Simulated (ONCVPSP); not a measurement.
**Configuration tests for indium (In) (ONCV)**

| Quantity | Value |
| --- | --- |
| Element | In |
| Generator | ONCVPSP 4.0.1 |
| Type | optimised norm-conserving Vanderbilt (ONCV) |
| Functional | PBE |
| Relativity | scalar-relativistic |
| Frozen core | [Kr] 4d10 |
| Valence charge | 3 |
| Reference configuration | 5s2 5p1 |
| Partial waves | 5s: rc 2.30 bohr, ncon 3, nbas 7, qcut 2.3 1/bohr, 1 projector; 5p: rc 2.30 bohr, ncon 4, nbas 7, qcut 3.5 1/bohr, local; d scattering state at 0.02 Ha: rc 2.40 bohr, ncon 3, nbas 6, qcut 3.7 1/bohr, 3 projectors, debl 0.3 Ha |
| Local potential | the p channel |
| Core correction | Teter function, fcfact 3.75, rcfact 1.65 |

Energies are relative to the spin-unpolarised reference configuration 5s2 5p1; without spin polarisation the order of configurations can differ from experiment.

```
valence configuration  charge  ΔE all-electron (eV)  error AE − PS (meV)
              5s2 5p0      +1                 5.363                  -90
              5s1 5p0      +2                24.599                 -473
            5s2 5p0.5    +0.5                 1.941                  -20
              5s1 5p2       0                 5.841                  -34
```

Levels in the configuration 5s2 5p0.5:

| level | all-electron (eV) | pseudo (eV) |
| --- | --- | --- |
| 5s | -11.394 | -11.467 |
| 5p | -5.310 | -5.393 |

Note: ghosts flagged at negative energy: d at -18.6 eV; GHOST(+) flagged for d at 338.1 eV. A true bound ghost makes a file unfit for plane-wave use.

The ONCVPSP run behind this took 4.4 s (wall time) on one thread (processor not recorded).
